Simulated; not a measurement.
Fm, configuration [Rn] 5f12 7s2. All-electron calculation, Dirac Kohn-Sham, BP86, spin-unpolarised, spherical densities, finite nucleus; open shells fill j = l - 1/2 first; Fermi nuclear charge, rms radius 5.89 fm (estimated from 0.836 A^(1/3) + 0.57 fm). Program: a radial shooting solver on a logarithmic mesh with Libxc functionals.

Normalised radial functions P(r) = r R(r) (large component), r in bohr:

r,6s1/2,6p1/2
0.0005872,0.0650,0.0114
0.0009489,0.0865,0.0171
0.001546,0.1116,0.0261
0.002498,0.1355,0.0401
0.004037,0.1482,0.0628
0.006577,0.1299,0.0986
0.01063,0.0550,0.1465
0.01718,-0.0834,0.1893
0.02776,-0.2095,0.1688
0.04522,-0.1268,-0.0014
0.07308,0.2078,-0.2400
0.1181,0.2117,-0.1273
0.1924,-0.3667,0.3409
0.3109,-0.0038,-0.0014
0.5025,0.5721,-0.5236
0.812,-0.5951,0.4233
1.323,-1.0059,0.9888
2.138,-0.3288,0.4561
3.455,-0.0279,0.0685
5.628,-0.0004,0.0023
9.096,0.0000,0.0000

6s1/2: eigenvalue -59.494 eV, 5 radial nodes at r = 0.0131, 0.0553, 0.143, 0.311, 0.664 bohr, <r> = 1.26 bohr, 90 % of the charge inside 1.79 bohr. 6p1/2: eigenvalue -36.396 eV, 4 radial nodes at r = 0.0451, 0.135, 0.311, 0.689 bohr, <r> = 1.40 bohr, 90 % of the charge inside 2.03 bohr.

Time and hardware: the calculation behind this took 0.28 s of wall time on one thread (processor not recorded).
